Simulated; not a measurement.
Results of a calculation; reference values are marked as such.
Question: Es I, configuration [Rn] 5f(up 6.25, down 4.75) 7s2 (fractional occupations, a model configuration). Level of theory: scalar-relativistic Kohn-Sham, PBE, spin-polarised, spherical densities, finite nucleus; Fermi nuclear charge, rms radius 5.85 fm (estimated from 0.836 A^(1/3) + 0.57 fm) (a radial shooting solver on a logarithmic mesh with Libxc functionals). Some entries of the table are withheld. Estimate them.

orbital,occ.,eigenvalue (Ry),<r> (bohr),<r^2> (bohr^2)
1s down,1,-10215.37,0.01220,0.0002114
1s up,1,-10215.37,0.01220,0.0002114
2s up,1,-1965.934,0.05115,0.003125
2s down,1,-1965.934,0.05115,0.003125
2p up,3,-1587.785,0.04873,0.002917
2p down,3,-1587.785,0.04873,0.002917
3s up,1,-507.7568,0.1322,0.02005
3s down,1,-507.7420,0.1322,0.02005
3p up,3,-404.5223,0.1382,0.02219
3p down,3,-404.5065,0.1382,0.02219
3d up,5,-324.7691,0.1262,0.01861
3d down,5,-324.7566,0.1262,0.01861
4s up,1,-134.6650,0.2841,0.09107
4s down,1,-134.6557,0.2841,0.09107
4p up,3,-101.0384,0.3093,0.1086
4p down,3,-101.0307,0.3093,0.1086
4d up,5,-70.66088,0.3197,0.1174
4d down,5,-70.65226,0.3197,0.1174
4f up,7,-39.74556,0.3100,0.1117
4f down,7,-39.73155,0.3100,0.1117
5s up,1,-30.76981,0.5781,0.3735
5s down,1,-30.72550,0.5778,0.3732
5p up,3,-20.03165,0.6551,0.4816
5p down,3,-19.97497,0.6547,0.4811
5d up,5,-9.69816,0.7580,0.6524
5d down,5,-9.63221,0.7576,0.6519
6s up,1,(1),1.276,1.822
6s down,1,(2),1.279,1.831
6p up,3,-1.82392,1.630,(3)
6p down,3,-1.78409,1.639,(4)
5f up,6.25,-0.36493,1.155,1.680
5f down,4.75,-0.30290,1.168,1.736
7s up,1,-0.29631,3.887,(5)
7s down,1,-0.29148,3.918,(6)

Answer: 
(1) 6s up eigenvalue (Ry): -4.28506
(2) 6s down eigenvalue (Ry): -4.22734
(3) 6p up <r^2> (bohr^2): 3.009
(4) 6p down <r^2> (bohr^2): 3.040
(5) 7s up <r^2> (bohr^2): 17.25
(6) 7s down <r^2> (bohr^2): 17.52

Cost: the run behind this took 0.34 s of wall time on one thread (processor not recorded).
